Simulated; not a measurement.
## Nudged elastic band run: SiH$_{4}$C$_{18}$

Input file:

```yaml
crystal:
  lattice:
    - [7.398, 0.0, 0.0]
    - [-3.699, 6.406856, 0.0]
    - [0.0, 0.0, 13.0]
  atoms:
    - { symbol: C, position: [0.00428033, 0.01371212, 0.05288989] }
    - { symbol: C, position: [0.2286102, 0.12587499, 0.05288944] }
    - { symbol: C, position: [0.00661296, 0.34788704, 0.05290386] }
    - { symbol: C, position: [0.22630338, 0.45774253, 0.05289984] }
    - { symbol: C, position: [0.00512365, 0.6789035, 0.05291226] }
    - { symbol: C, position: [0.22779536, 0.79024079, 0.05290622] }
    - { symbol: C, position: [0.33995304, 0.01453249, 0.05289977] }
    - { symbol: C, position: [0.55964669, 0.12440471, 0.05291007] }
    - { symbol: C, position: [0.3384653, 0.34558998, 0.05289069] }
    - { symbol: C, position: [0.56114267, 0.45692403, 0.05291263] }
    - { symbol: C, position: [0.33763896, 0.68039392, 0.05291667] }
    - { symbol: C, position: [0.56195309, 0.7925564, 0.05292254] }
    - { symbol: C, position: [0.67178969, 0.0122372, 0.0529128] }
    - { symbol: C, position: [0.89446395, 0.12358986, 0.05289998] }
    - { symbol: C, position: [0.67097547, 0.34706693, 0.05291633] }
    - { symbol: C, position: [0.89528509, 0.45922326, 0.05291706] }
    - { symbol: C, position: [0.67327619, 0.68121118, 0.05291923] }
    - { symbol: C, position: [0.89296714, 0.79105566, 0.0529069] }
    - { symbol: Si, position: [0.26000175, 0.19137509, 0.36567366] }
    - { symbol: H, position: [0.13318959, -0.03091679, 0.33266702] }
    - { symbol: H, position: [0.47607485, 0.28228242, 0.32401259] }
    - { symbol: H, position: [0.16248751, 0.31188859, 0.32589941] }
    - { symbol: H, position: [0.26814056, 0.20217461, 0.48030465] }
basis:
  ecutwfc: 420.0
kpoints:
  mp_grid: { grid: [2, 2, 1] }
hamiltonian:
  xc: pbe
  pseudopotentials: { kind: paw, paw: { folder: soft_1 } }
scf:
  occupations: { method: gaussian, width: 0.02 }
  lower_state_search: "off"
neb:
  images: 5
  f_tol: 0.05
  initial_path: idpp
  max_iterations: 35
  final_atoms:
    - { symbol: C, position: [0.01327114, 0.0255054, 0.07079428] }
    - { symbol: C, position: [0.23882229, 0.13826863, 0.08607504] }
    - { symbol: C, position: [0.01812752, 0.36094497, 0.07243638] }
    - { symbol: C, position: [0.23815678, 0.46845016, 0.07684384] }
    - { symbol: C, position: [0.01814712, 0.69490615, 0.07244156] }
    - { symbol: C, position: [0.23817726, 0.80741982, 0.07690848] }
    - { symbol: C, position: [0.35124756, 0.02443333, 0.07620379] }
    - { symbol: C, position: [0.57380398, 0.13880481, 0.07507732] }
    - { symbol: C, position: [0.35124556, 0.36452834, 0.07617477] }
    - { symbol: C, position: [0.57381691, 0.47270814, 0.07506729] }
    - { symbol: C, position: [0.35151246, 0.69461305, 0.10308162] }
    - { symbol: C, position: [0.57787075, 0.80779589, 0.07533356] }
    - { symbol: C, position: [0.68425212, 0.0264841, 0.07033599] }
    - { symbol: C, position: [0.90580654, 0.13819552, 0.06783382] }
    - { symbol: C, position: [0.68326382, 0.36047516, 0.07466378] }
    - { symbol: C, position: [0.90734158, 0.4725209, 0.07437397] }
    - { symbol: C, position: [0.68425337, 0.69547557, 0.0703342] }
    - { symbol: C, position: [0.90581336, 0.80534847, 0.06784118] }
    - { symbol: Si, position: [0.23596292, 0.13689386, 0.24161091] }
    - { symbol: H, position: [0.35182374, 0.69461255, 0.18987994] }
    - { symbol: H, position: [0.45545487, 0.24647592, 0.27907903] }
    - { symbol: H, position: [0.12283486, 0.2464096, 0.27479666] }
    - { symbol: H, position: [0.12263016, -0.08571812, 0.27478804] }
  order_check: true
```

Command:

```bash
$ dft run input.yaml --threads 1 --pin off --max-ram 3072MiB --backend cpu --events-out ev --progress --plain --runs-dir out
```

Output, in part (warnings, iteration lines):

```
NEB end point (image 0): max|allowed force component| = 4.462e-3 eV/Å (the criterion of neb.relax_end_points is 1.000e-2)
NEB end point (image 6): max|allowed force component| = 1.016e-2 eV/Å (the criterion of neb.relax_end_points is 1.000e-2)
NEB iter   1: max|band force component| = 4.055e0 eV/Å  barrier→ = 6.4153 eV  barrier← = 3.8610 eV  Δτ_max = 0.2000 Å  (97 SCF iters)
NEB iter   2: max|band force component| = 1.873e0 eV/Å  barrier→ = 5.0214 eV  barrier← = 2.4671 eV  Δτ_max = 0.2000 Å  (59 SCF iters)
NEB iter   3: max|band force component| = 3.443e0 eV/Å  barrier→ = 4.8318 eV  barrier← = 2.2775 eV  Δτ_max = 0.1022 Å  (60 SCF iters)
NEB iter   4: max|band force component| = 8.747e-1 eV/Å  barrier→ = 4.7441 eV  barrier← = 2.1898 eV  Δτ_max = 0.2000 Å  (53 SCF iters)
NEB iter   5: max|band force component| = 7.967e-1 eV/Å  barrier→ = 4.6127 eV  barrier← = 2.0584 eV  Δτ_max = 0.2000 Å  (45 SCF iters)
NEB iter   6: max|band force component| = 5.364e0 eV/Å  barrier→ = 4.4331 eV  barrier← = 1.8788 eV  Δτ_max = 0.1034 Å  (46 SCF iters)
NEB iter   7: max|band force component| = 1.433e0 eV/Å  barrier→ = 4.2932 eV  barrier← = 1.7389 eV  Δτ_max = 0.2000 Å  (45 SCF iters)
NEB iter   8: max|band force component| = 1.533e0 eV/Å  barrier→ = 3.8793 eV  barrier← = 1.3250 eV  Δτ_max = 0.2000 Å  (43 SCF iters)
[... lines left out ...]
NEB iter  35: max|band force component| = 1.385e0 eV/Å  barrier→ = 2.7898 eV  barrier← = 0.2355 eV  CI = image 3  Δτ_max = 0.2000 Å  (52 SCF iters)
Error: NEB band did not converge after 35 iterations: max|band force component| = 1.38e0 eV/Å (threshold 5.0e-2); raise `neb.max_iterations` in a new run, which can start from the last band evaluated (`neb.initial_path`, with `crystal.atoms` and `neb.final_atoms` set to its first and last images), …
```

It did not converge within its limit. The band didn't meet its force threshold, so its energies are provisional: the largest band force was still 1.38 eV/Å, and over the last iterations the top moved between 2.63 and 2.79 eV. Neighbouring images lie up to 4.0 Å apart, so the band is torn or far too coarse. Inner images lie below an end point, which means an intermediate or an end that isn't the lowest structure nearby. Limits of this set-up: coarse k mesh, slab without dipole correction, no dispersion correction for a molecule that may bind weakly.

Final band (atoms are numbered from 1 in the order of the input):

```
image  path coordinate (Å)  energy (eV)  Si19–H20 (Å)  C2–Si19 (Å)  C11–H20 (Å)
    0                 0.00         0.00          1.49         4.09         4.83
    1                 2.34         0.00          1.49         4.24         4.80
    2                 4.68         0.02          1.49         4.10         3.75
    3                 7.04         2.79          2.65         2.75         4.07
    4                10.84         2.46          3.67         2.36         3.22
    5                14.70         2.74          2.66         2.80         1.11
    6                18.75         2.55          3.83         2.02         1.13
```

Run time: 26 min on 1 thread of Arm Neoverse V2, on a shared host, peak memory 1.1 GiB.
